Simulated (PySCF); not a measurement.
The aim was a calculation of FIn, charge +1, doublet, geometry from GFN2-xTB (such geometries of metal compounds can be far from the true shape) (a state made from the parent by changing its charge; the spin is typed, not shown lowest) (all electrons, no relativity) with TPSS/STO-3G run with PySCF.

Here is a job for PySCF.
```python
from pyscf import gto, scf, dft

mol = gto.Mole()
mol.atom = '''
    In   -0.00000000   -0.00000000   -0.35495561
    F     0.00000000    0.00000000    1.93253608
'''
mol.basis = 'sto-3g'
mol.charge = 1
mol.spin = 1
mol.verbose = 4
mol.build()

mf = dft.UKS(mol)
mf.xc = 'tpss'
mf.max_cycle = 2
mf.kernel()
```

The log (banner, timings and long lists left out):

```
number of NR pGTOs = 96
number of NR cGTOs = 32
basis = sto-3g
ecp = {}

******** <class 'pyscf.dft.uks.UKS'> ********
method = UKS
initial guess = minao
damping factor = 0
level_shift factor = 0
DIIS = <class 'pyscf.scf.diis.CDIIS'>
diis_start_cycle = 1
diis_space = 8
diis_damp = 0
SCF conv_tol = 1e-09
SCF conv_tol_grad = None
SCF max_cycles = 2
direct_scf = True
direct_scf_tol = 1e-13
number electrons alpha = 29  beta = 28
XC library pyscf.dft.libxc version 7.1.2
    S. Lehtola, C. Steigemann, M. J. T. Oliveira, and M. A. L. Marques,  SoftwareX 7, 1–5 (2018)
XC functionals = tpss
    J. Tao, J. P. Perdew, V. N. Staroverov, and G. E. Scuseria,  Phys. Rev. Lett. 91, 146401 (2003)
    J. P. Perdew, J. Tao, V. N. Staroverov, and G. E. Scuseria,  J. Chem. Phys. 120, 6898 (2004)
    J. Tao, J. P. Perdew, V. N. Staroverov, and G. E. Scuseria,  Phys. Rev. Lett. 91, 146401 (2003)
    J. P. Perdew, J. Tao, V. N. Staroverov, and G. E. Scuseria,  J. Chem. Phys. 120, 6898 (2004)
radial grids:
    Treutler-Ahlrichs [JCP 102, 346 (1995); DOI:10.1063/1.469408] (M4) radial grids

becke partition: Becke, JCP 88, 2547 (1988); DOI:10.1063/1.454033
pruning grids: <function nwchem_prune>
grids dens level: 3
symmetrized grids: False
atomic radii adjust function: <function treutler_atomic_radii_adjust>
small_rho_cutoff = 0
Set gradient conv threshold to 3.16228e-05
tot grids = 36136
init E= -5768.01700576392

cycle= 1 E= -5782.6657739584  delta_E= -14.6  |g|= 0.241  |ddm|= 1.32

cycle= 2 E= -5776.65711262289  delta_E= 6.01  |g|=  2.5  |ddm|= 3.01
SCF not converged.
SCF energy = -5776.65711262289 after 2 cycles  <S^2> = 0.7581108  2S+1 = 2.0080944
```

Task: What went wrong, and how is it mended?

Result: max_cycle is too small for the SCF. The run doesn't converge: `SCF not converged.`. Mend: leave the default of 50.
```diff
 mf.xc = 'tpss'
-mf.max_cycle = 2
 mf.kernel()
```
The mended run converges to -5782.72040 Eh.
